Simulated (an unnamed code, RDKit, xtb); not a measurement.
Species: fluoro(dimethyl)borane, C$_{2}$H$_{6}$BF, charge 0, multiplicity 1. SMILES: CB(C)F

Atoms: B1, F2, C3, C4, H5, H6, H7, H8, H9, H10. Bonds: B1-F2, B1-C3, B1-C4, C3-H5, C3-H6, C3-H7, C4-H8, C4-H9, C4-H10.

Optimised bond lengths (Å) and angles (degrees) at several levels: GFN-FF with xtb; UFF with RDKit; GFN1-xTB with xtb; B3LYP-D3(BJ)/def2-TZVP with the unnamed code.

```json
[
 {"coordinate": "B1-F2", "GFN-FF": "1.338", "UFF": "1.445", "GFN1-xTB": "1.345", "B3LYP-D3(BJ)/def2-TZVP": "1.342"},
 {"coordinate": "B1-C3", "GFN-FF": "1.562", "UFF": "1.589", "GFN1-xTB": "1.564", "B3LYP-D3(BJ)/def2-TZVP": "1.565"},
 {"coordinate": "C3-H5", "GFN-FF": "1.086", "UFF": "1.110", "GFN1-xTB": "1.089", "B3LYP-D3(BJ)/def2-TZVP": "1.092"},
 {"coordinate": "C3-H6", "GFN-FF": "1.086", "UFF": "1.109", "GFN1-xTB": "1.092", "B3LYP-D3(BJ)/def2-TZVP": "1.098"},
 {"coordinate": "C3-H7", "GFN-FF": "1.085", "UFF": "1.109", "GFN1-xTB": "1.089", "B3LYP-D3(BJ)/def2-TZVP": "1.091"},
 {"coordinate": "F2-B1-C3", "GFN-FF": "119.3", "UFF": "119.6", "GFN1-xTB": "116.6", "B3LYP-D3(BJ)/def2-TZVP": "117.5"},
 {"coordinate": "F2-B1-C4", "GFN-FF": "119.3", "UFF": "119.8", "GFN1-xTB": "116.7", "B3LYP-D3(BJ)/def2-TZVP": "117.6"}
]
```
